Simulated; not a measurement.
Reactions of H2ISb (`[SbH2][I]`).

Computed with an electronic-structure code on PBE0-D4/def2-TZVP structures; ΔE is electronic, products minus reactants. CCSD(T)/CBS is the MP2 limit (def2-TZVPP, def2-QZVPP) plus CCSD(T) − MP2 in def2-TZVPP, frozen cores. This one scheme is used for every species. Double bonds are as drawn, so ΔE can hold a change between cis and trans. DFT in def2-TZVPP. B3LYP here is the variant with VWN-RPA as its local correlation; programs differ in this. Elements past krypton have def2 core potentials. For I, Sb, Te outer-core shells are correlated without core-valence functions, which leaves a few kJ/mol of doubt a bond. Each species was taken in one conformer, which may not be the lowest.

```tsv
reaction	CCSD/CBS(def2) (kJ/mol)	HF/CBS(def2) (kJ/mol)	B3LYP-D4 (kJ/mol)	PBE0-D4 (kJ/mol)	CCSD(T)/CBS(def2) (kJ/mol)
`[SbH2][I]` + `NC=O` → `O=C[NH][SbH2]` + HI	96	110	94	100	92
`[SbH2][I]` + `N[SiH3]` → `N[SiH2][SbH2]` + HI	62	80	61	54	60
`[SbH2][I]` + `Sc1ccccc1` → `[SH][SbH2]` + `Ic1ccccc1`	47	59	50	52	44
`[SbH2][I]` + `[AlH2][CH2]C[TeH]` → `[SbH2][TeH]` + `[AlH2][CH2]CI`	12	14	10	9	11
`[SbH2][I]` + `C/C(O)=[N]\[AlH2]` → `C/C(O)=[N]\[SbH2]` + `[AlH2][I]`	44	57	55	47	41
`[SbH2][I]` + NH₃ → `[NH2][SbH2]` + HI	119	121	117	121	119
`[SbH2][I]` + `[F][AlH2]` → `[F][AlH][SbH2]` + HI	28	42	31	21	27
```

Largest T1 diagnostic: 0.017, for `O=C[NH][SbH2]`.

Wall times of runs on species here: PBE0-D4/def2-TZVP vibrational analysis (17 runs), 3 s to 7.9 min each. They ran on 2 to 4 threads of various AMD EPYC, Arm Neoverse and Intel Xeon processors (where recorded), plus one NVIDIA H100 GPU for 2 of the runs. Some shared hosts and GPUs; development build.
